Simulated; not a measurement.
`CN1B[SiH2]1` + `O[Si](F)(Cl)Cl` → `CO[Si](F)(Cl)Cl` + `B1N[SiH2]1` at 600 K and 1 bar (substitution at a C–N bond).

Gas-phase electronic energies from the program, PBE0-D4/def2-TZVP geometries. CCSD(T)/CBS is the MP2 limit (def2-TZVPP, def2-QZVPP) plus CCSD(T) − MP2 in def2-TZVPP, frozen cores. One conformer a species, not always the lowest.

```
          species  CCSD(T)/CBS energy (Eh)  H − E (kJ/mol)  S (J/(mol·K))
    `CN1B[SiH2]1`               -410.22579           243.8          382.9
 `O[Si](F)(Cl)Cl`              -1384.43664           106.2          413.2
`CO[Si](F)(Cl)Cl`              -1423.67729           193.8          470.9
     `B1N[SiH2]1`               -370.97252           156.6          326.1
```

H − E and S are ideal-gas, rigid-rotor, harmonic terms from PBE0-D4/def2-TZVP, for one conformer and one mirror image of each species. 1 Eh = 2625.50 kJ/mol, R = 8.31446 J/(mol·K).

Question: By hand: ΔE, ΔH, ΔS and ΔG.

Answer: ΔE = (-1423.67729) + (-370.97252) − (-410.22579) − (-1384.43664) = 0.01262 Eh = 33.1 kJ/mol. Δ(H − E) = 193.8 + 156.6 − 243.8 − 106.2 = 0.4, so ΔH = 33.5 kJ/mol. ΔS = 470.9 + 326.1 − 382.9 − 413.2 = 0.9 J/(mol·K). ΔG = 33.5 − 600 × (0.9)/1000 = 33.0 kJ/mol.

Question: By hand: the equilibrium constant, and the temperature at which ΔG would vanish if ΔH and ΔS stayed fixed.

Answer: log₁₀ K = −ΔG/(RT ln 10) = -2.9. ΔG = 0 at ΔH/ΔS = 37222 K, far beyond where these terms or the molecules hold.

The number of gas molecules stays the same, so ΔS is small and ΔH decides. A doubt of 5 kJ/mol in ΔE shifts log₁₀ K by 0.4 here. Other conformers and mirror images would add mixing entropy, several J/(mol·K) or more a flexible species. Modes under 60 cm⁻¹, often nearly free rotors, make the harmonic entropy too high. These are equilibria of isolated gas molecules and say nothing of rates. Largest T1 diagnostic: 0.014 (customary marks: 0.02 for closed shells, 0.045 for open ones).

Wall-clock times of runs on species here (6 to 10 atoms): PBE0-D4/def2-TZVPP single point (4 runs), 1.8 to 4 s each; MP2/def2-QZVPP single point (4 runs), 8.5 to 19 s each; PBE0-D4/def2-TZVP relaxation (4 runs), 14 to 54 s each; CCSD(T)/def2-TZVPP single point (4 runs), 13 s to 1.7 min each; PBE0-D4/def2-TZVP vibrational analysis (4 runs), 46 s to 1.9 min each. They ran on 2 to 4 threads of Arm Neoverse V1 or Arm Neoverse V2 (where recorded). Some hosts were shared, so the times are rough. The program was a development build.
